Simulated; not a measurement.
Reactions of CH₈AlClSi₂ (`C[SiH](Cl)[SiH2][AlH2]`).

Isolated molecules relaxed with PBE0-D4/def2-TZVP; ΔE leaves out vibrations. CCSD(T)/CBS adds triple-zeta CCSD(T) − MP2 to the extrapolated MP2 energy (def2 sets, frozen cores). This one scheme is used for every species. Functionals use def2-TZVPP. For Br outer-core shells are correlated without core-valence functions, which leaves a few kJ/mol of doubt a bond. Scalar relativity is left out up to krypton. One conformer a species, not always the lowest. Close contacts that the SMILES don't draw, and that count in the energies: Al···Cl 2.52 Å in `C[SiH](Cl)[SiH2][AlH2]`; Cl···B 2.25 Å in `B[SiH2][SiH](C)Cl`; Cl···Al 2.53 Å in `[AlH2][SiH2][SiH2]Cl`.

```csv
reaction,CCSD(T)/CBS(def2) (kJ/mol)
`C[SiH](Cl)[SiH2][AlH2]` + `O[SiH3]` → `[AlH2][SiH2]O[SiH3]` + `C[SiH2]Cl`,?
`C[SiH](Cl)[SiH2][AlH2]` + `BC(B)=C` → `B[SiH2][SiH](C)Cl` + `B[C](=C)[AlH2]`,72
`C[SiH](Cl)[SiH2][AlH2]` + `BS` → `BS[SiH](C)Cl` + `[AlH2][SiH3]`,-24
`C[SiH](Cl)[SiH2][AlH2]` + HBr → `C[SiH](Cl)Br` + `[AlH2][SiH3]`,-67
`C[SiH](Cl)[SiH2][AlH2]` + CH₃NH₂ → `CNC` + `[AlH2][SiH2][SiH2]Cl`,78
`C[SiH](Cl)[SiH2][AlH2]` + `C=CN[SiH2]Cl` → `C=CN(C)[SiH2]Cl` + `[AlH2][SiH2][SiH2]Cl`,?
`C[SiH](Cl)[SiH2][AlH2]` + HCl → `C[SiH](Cl)Cl` + `[AlH2][SiH3]`,-69
```

Task: Fill in the missing values. (Best estimate.)

Result: Computed: `C[SiH](Cl)[SiH2][AlH2]` + `O[SiH3]` → `[AlH2][SiH2]O[SiH3]` + `C[SiH2]Cl`: -56.3 kJ/mol; `C[SiH](Cl)[SiH2][AlH2]` + `C=CN[SiH2]Cl` → `C=CN(C)[SiH2]Cl` + `[AlH2][SiH2][SiH2]Cl`: +72.1 kJ/mol.

Largest T1 diagnostic: 0.015, for `BS`.

Wall-clock times of runs on species here (2 to 14 atoms): PBE0-D4/def2-TZVPP single point (19 runs), 0.2 to 9 s each on 2 to 4 threads; PBE0-D4/def2-TZVP vibrational analysis (16 runs), 1.5 s to 3.6 min each on 2 to 4 threads, plus one NVIDIA H100 GPU for one of the runs. They ran on various AMD EPYC, Arm Neoverse and Intel Xeon processors (where recorded). Some hosts and some GPUs were shared, so the times are rough. The program was a development build.
